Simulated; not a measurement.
The same path of CH$_{6}$GaNSSi (11 atoms, charge 0, multiplicity 1) was run twice with different band settings. Lost on the way: Si5–H10. Made: S4–H10.

Level of theory: RKS LDA/def2-SVP.

Relaxed end points:

```xyz
11
Properties=species:S:1:pos:R:3
Ga -0.511 0.293 1.901
N -0.046 -0.020 0.170
C 0.040 -1.301 -0.508
S 0.551 -0.826 -2.233
Si 0.408 1.028 -1.160
H -0.502 1.804 2.293
H -0.861 -0.952 2.775
H -0.929 -1.850 -0.554
H 0.808 -1.985 -0.078
H 1.689 1.807 -0.980
H -0.648 2.003 -1.624
```

```xyz
11
Properties=species:S:1:pos:R:3
Ga -0.427 0.361 2.019
N -0.325 0.286 0.206
C 0.028 -0.847 -0.549
S 1.225 -0.224 -1.852
Si -0.285 1.659 -0.997
H -0.759 1.760 2.616
H -0.183 -1.005 2.743
H -0.799 -1.236 -1.199
H 0.484 -1.696 0.014
H 2.254 0.016 -0.974
H -1.212 0.926 -2.026
```

Common settings: spring 5.0 eV/Å²; optimiser quadratic models (default); start path through a guess of the saddle point; force threshold 0.03 eV/Å; iteration limit 60; end points relaxed.

| run | movable images | climbing image |
| --- | --- | --- |
| 1 | 5 | yes |
| 2 | 4 | no |

Problem. What does each run give, and how far can it be trusted?

Solution. Run 1: converged after 19 iterations, highest image 2.215 eV above the first end. A vibrational analysis at the climbing image gives one clearly imaginary mode, 774i cm⁻¹: a first-order saddle point.
Run 2: converged after 11 iterations, highest image 2.022 eV above the first end. Neighbouring images differ by up to 1.6 eV, so the band resolves the path poorly. No image climbed, so the highest image needn't sit at the top of the path.
The orbitals stay closed-shell, which can raise the energy where a bond breaks towards radicals; this wasn't checked here.

Wall time of the runs: LDA/def2-SVP relaxation (2 runs, 11 atoms), 16 to 42 s each; LDA/def2-SVP vibrational analysis, 72 s; LDA/def2-SVP path search (2 runs, 11 atoms), 77 s to 2.5 min each. They ran on 2 threads of Arm Neoverse V2. Launch command: `dft run input.yaml --threads 2 --pin off --max-ram 3072MiB --backend cpu --events-out ev --progress --plain --runs-dir out`. The times give a sense of scale, and aren't a controlled comparison. The hosts were shared, and the program was a development build.
